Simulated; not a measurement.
Reaction (formal exchange of groups at the Se–Al bond): `B[Se][AlH][CH3]` + CH₄ → `B[Se]C` + `[CH3][AlH2]`

Program: an electronic-structure code. Geometries: PBE0-D4/def2-TZVP. ΔE: electronic, gas phase. CCSD(T)/CBS adds triple-zeta CCSD(T) − MP2 to the extrapolated MP2 energy (def2 sets, frozen cores). This one scheme is used for every species. Functionals use def2-TZVPP. B3LYP here is the variant with VWN-RPA as its local correlation; programs differ in this. For Se outer-core shells are correlated without core-valence functions, which leaves a few kJ/mol of doubt a bond. Scalar relativity is left out up to krypton. Each species was taken in one conformer, which may not be the lowest. Close contacts that the SMILES don't draw, and that count in the energies: H···Al 1.94 Å in `B[Se][AlH][CH3]`.

CCSD(T)/CBS gives +43.5 kcal/mol.

Q: Another level gave +40.2 kcal/mol. Which?
A. PBE0-D4/def2-TZVPP
B. B3LYP/def2-TZVPP
C. PBE/def2-TZVPP
D. B3LYP-D4/def2-TZVPP

A: D. B3LYP-D4 40.2, B3LYP 39.1, PBE0-D4 43.5, PBE 42.3 kcal/mol.

Largest T1 diagnostic among the species: 0.014.

In def2-TZVPP, CCSD(T) changes the Hartree–Fock value by +5.5 kcal/mol (the triples alone add +1.0 kcal/mol) and MP2 changes it by +7.2 kcal/mol. The D4 term adds +1.1 kcal/mol with B3LYP and +0.7 kcal/mol with PBE0; it sums over pairs of atoms, weighted by their polarisabilities, and B3LYP, whose exchange is more repulsive, gets the larger term.

CCSD(T)/CBS has its own doubt, a few kJ/mol and more with outer-core shells, so smaller differences from it don't rank the levels.

Wall-clock times of runs on species here (5 to 10 atoms): PBE0-D4/def2-TZVPP single point (4 runs), 0.25 to 4 s each on 2 to 4 threads; B3LYP-D4/def2-TZVPP single point (4 runs), 0.4 to 4.5 s each on 2 to 4 threads; PBE0-D4/def2-TZVP relaxation (4 runs), 0.85 s to 1.8 min each on 2 to 4 threads; PBE0-D4/def2-TZVP vibrational analysis (3 runs), 1.7 s to 3.3 min each on 2 threads. The processor was Arm Neoverse V2 (where recorded). Some hosts were shared, and the program was a development build.
